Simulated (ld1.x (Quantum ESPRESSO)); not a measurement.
**How hard is this Sb TM potential?**

| Item | Value |
| --- | --- |
| Element | Sb |
| Generator | ld1.x (Quantum ESPRESSO) 7.5 |
| Type | norm-conserving Troullier–Martins (Kleinman–Bylander form) |
| Functional | LDA (PZ) |
| Relativity | scalar-relativistic |
| Frozen core | [Kr] 4d10 |
| Valence charge | 5 |
| Reference configuration | 5s1.75 5p3.25 |
| Partial waves | 5s (bound): rc 1.55 bohr; 5p (bound): rc 2.10 bohr |
| Local potential | the p channel |
| Core correction | none |

The pseudo-atom Hamiltonian at the reference potential is diagonalised in spherical Bessel functions j_l(qr) that vanish at 20 bohr, with q² up to the cutoff. All-electron valence levels (Ry): 5s -0.9772, 5p -0.3781.

Q: How do the lowest levels (Ry) of each channel move with the cutoff, and are there ghosts?

A:

```json
{"cutoff (Ry)": "8", "s #1": "-0.9278", "p #1": "-0.3672", "d #1": "0.0472", "f #1": "0.1111", "Σ f·Δε (mRy)": "122.0"}
{"cutoff (Ry)": "18", "s #1": "-0.9447", "p #1": "-0.3777", "d #1": "0.0470", "f #1": "0.1111", "Σ f·Δε (mRy)": "58.5"}
{"cutoff (Ry)": "30", "s #1": "-0.9702", "p #1": "-0.3781", "d #1": "0.0470", "f #1": "0.1111", "Σ f·Δε (mRy)": "12.5"}
{"cutoff (Ry)": "50", "s #1": "-0.9744", "p #1": "-0.3781", "d #1": "0.0469", "f #1": "0.1111", "Σ f·Δε (mRy)": "5.0"}
{"cutoff (Ry)": "70", "s #1": "-0.9764", "p #1": "-0.3781", "d #1": "0.0469", "f #1": "0.1111", "Σ f·Δε (mRy)": "1.4"}
{"cutoff (Ry)": "110", "s #1": "-0.9770", "p #1": "-0.3781", "d #1": "0.0469", "f #1": "0.1111", "Σ f·Δε (mRy)": "0.3"}
{"cutoff (Ry)": "400", "s #1": "-0.9772", "p #1": "-0.3781", "d #1": "0.0469", "f #1": "0.1111", "Σ f·Δε (mRy)": "0.0"}
```

Result: no extra level below or beside the all-electron valence levels (s, p, d, f tested); 10 mRy is reached at 35 Ry and 1 mRy at 90 Ry.

Time and hardware: the calculation behind this needed 1.8 s of wall time on one thread (processor not recorded).
